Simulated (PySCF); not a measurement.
## Computed structure and properties of Ce(HCOO)4

System: Ce(HCOO)4 (singlet); start: displaced along the imaginary mode (S4). Method: PySCF 2.14.0, RKS BP86, Ce lcecp-2-SVP with ECP46, O def2-SVP, C def2-SVP, H def2-SVP; non-relativistic Hamiltonian with scalar-relativistic core potentials where named; density fitting; no spin-orbit coupling.

Input of the relaxation:

```python
mol = gto.M(atom='''
Ce     0.00000    -0.00000    -0.00000
O      1.28686     0.38141     2.05807
O      1.62331     1.71116     0.25313
C      1.87903     1.37773     1.49036
H      2.62586     1.98140     2.06402
O     -1.62331    -0.25313     1.71116
O     -1.28686    -2.05807     0.38141
C     -1.87903    -1.49036     1.37773
H     -2.62586    -2.06402     1.98140
O      1.62331    -1.71116    -0.25313
O      1.28686    -0.38141    -2.05807
C      1.87903    -1.37773    -1.49036
H      2.62586    -1.98140    -2.06402
O     -1.28686     2.05807    -0.38141
O     -1.62331     0.25313    -1.71116
C     -1.87903     1.49036    -1.37773
H     -2.62586     2.06402    -1.98140''',
    basis={'Ce': 'lcecp-2-SVP', 'O': 'def2-SVP', 'C': 'def2-SVP', 'H': 'def2-SVP'},
    ecp={'Ce': 'lcecp-2-SVP'},
    charge=0, spin=0)
mf = dft.RKS(mol, xc='B88,P86')
mf.grids.atom_grid = (50, 194)  # f atoms: unpruned, at least (60, 302)
mf = mf.density_fit()  # fitting sets: Ce AutoAux, O def2-universal-JKFIT, C def2-universal-JKFIT, H def2-universal-JKFIT
mf.conv_tol = 1e-08; mf.max_cycle = 55
mf.kernel(dm0)  # dm0: converged density of the start geometry
# quasi-Newton relaxation in Cartesian coordinates to a largest gradient under 0.00045 Eh/bohr, steps kept in the point group
```

Run from Python with OMP_NUM_THREADS=4; the lines above give its settings. Where DIIS fails, smearing, a level shift and second-order steps follow.
It took 6.5 min on 4 threads of Intel(R) Xeon(R) Platinum 8488C (Sapphire Rapids) (shared host), from the converged density of the start.

Course of the relaxation:

```tsv
step	energy above end (eV)	largest force component within the symmetry (eV/Å)
0	0.4649	1.275
1	0.3244	0.392
2	0.2916	0.128
3	0.2483	0.386
4	0.2181	0.879
5	0.1620	0.705
6	0.0977	0.255
7	0.0479	0.500
18	-0.0006	0.054
19	-0.0007	0.054
20	-0.0005	0.025
21	-0.0004	0.026
22	-0.0002	0.012
23	0.0000	0.005
```
(The steps between are left out.)

Relaxed geometry (S4):

```xyz
17

Ce    0.0000    0.0000    0.0000
O     0.8447    0.7149    2.1112
O     1.8915    1.4477    0.2989
C     1.7927    1.3807    1.5669
H     2.5403    1.9053    2.2121
O    -1.8916   -0.2988    1.4476
O    -0.8446   -2.1113    0.7149
C    -1.7927   -1.5669    1.3807
H    -2.5404   -2.2122    1.9052
O     1.8915   -1.4477   -0.2989
O     0.8447   -0.7149   -2.1112
C     1.7927   -1.3807   -1.5669
H     2.5403   -1.9053   -2.2121
O    -0.8446    2.1113   -0.7149
O    -1.8916    0.2988   -1.4476
C    -1.7927    1.5669   -1.3807
H    -2.5404    2.2122   -1.9052
```

```csv
contact,Å
Ce1–O2 (HCOO),2.384
Ce1–O7 (HCOO),2.384
Ce1–O11 (HCOO),2.384
Ce1–O14 (HCOO),2.384
```

On the finer grid (75, 302):

```
HOMO                                                          : not given (4f levels lie in the core)
LUMO                                                          : not given (4f levels lie in the core)
Dipole about the centre of mass                               : 0.00 D
Set of Mulliken populations of Ce1 outside the core potential : s 2.36, p 6.26, d 1.88, f 0.15
D3(BJ) dispersion energy (not in the energies)                : -0.824 eV
```

```json
{"atom": "Ce1", "Mulliken (e)": "1.35", "Löwdin (e)": "0.92", "spin (e)": "0.00"}
{"atom": "O2", "Mulliken (e)": "-0.36", "Löwdin (e)": "-0.21", "spin (e)": "0.00"}
{"atom": "O3", "Mulliken (e)": "-0.34", "Löwdin (e)": "-0.19", "spin (e)": "0.00"}
{"atom": "C4", "Mulliken (e)": "0.31", "Löwdin (e)": "0.14", "spin (e)": "0.00"}
{"atom": "H5", "Mulliken (e)": "0.06", "Löwdin (e)": "0.03", "spin (e)": "0.00"}
{"atom": "O6", "Mulliken (e)": "-0.34", "Löwdin (e)": "-0.19", "spin (e)": "0.00"}
{"atom": "O7", "Mulliken (e)": "-0.36", "Löwdin (e)": "-0.21", "spin (e)": "0.00"}
{"atom": "C8", "Mulliken (e)": "0.31", "Löwdin (e)": "0.14", "spin (e)": "0.00"}
{"atom": "H9", "Mulliken (e)": "0.06", "Löwdin (e)": "0.03", "spin (e)": "0.00"}
{"atom": "O10", "Mulliken (e)": "-0.34", "Löwdin (e)": "-0.19", "spin (e)": "0.00"}
{"atom": "O11", "Mulliken (e)": "-0.36", "Löwdin (e)": "-0.21", "spin (e)": "0.00"}
{"atom": "C12", "Mulliken (e)": "0.31", "Löwdin (e)": "0.14", "spin (e)": "0.00"}
{"atom": "H13", "Mulliken (e)": "0.06", "Löwdin (e)": "0.03", "spin (e)": "0.00"}
{"atom": "O14", "Mulliken (e)": "-0.36", "Löwdin (e)": "-0.21", "spin (e)": "0.00"}
{"atom": "O15", "Mulliken (e)": "-0.34", "Löwdin (e)": "-0.19", "spin (e)": "0.00"}
{"atom": "C16", "Mulliken (e)": "0.31", "Löwdin (e)": "0.14", "spin (e)": "0.00"}
{"atom": "H17", "Mulliken (e)": "0.06", "Löwdin (e)": "0.03", "spin (e)": "0.00"}
```

The large-core potential holds the 4f shell empty.

No frequency check is given for this geometry.

Taking off one HCOO (charge -1, singlet; the rest: singlet) in vacuum, both parts rigid, costs 9.23 eV; the small basis without counterpoise inflates it. Most of it is the attraction of opposite charges; other ways to part are cheaper, and one spin state was tried for the rest.

Rigid scan of HCOO along the line from its metal:

(distance to the donors' midpoint (Å), energy (eV)): (1.82, 0.892), (1.92, 0.350), (2.02, 0.077), (2.12, 0.000), (2.22, 0.061), (2.32, 0.217), (2.52, 0.689), (2.82, 1.525), (3.22, 2.547), (3.72, 3.509)

One start shape was tried, so this needn't be the lowest isomer.
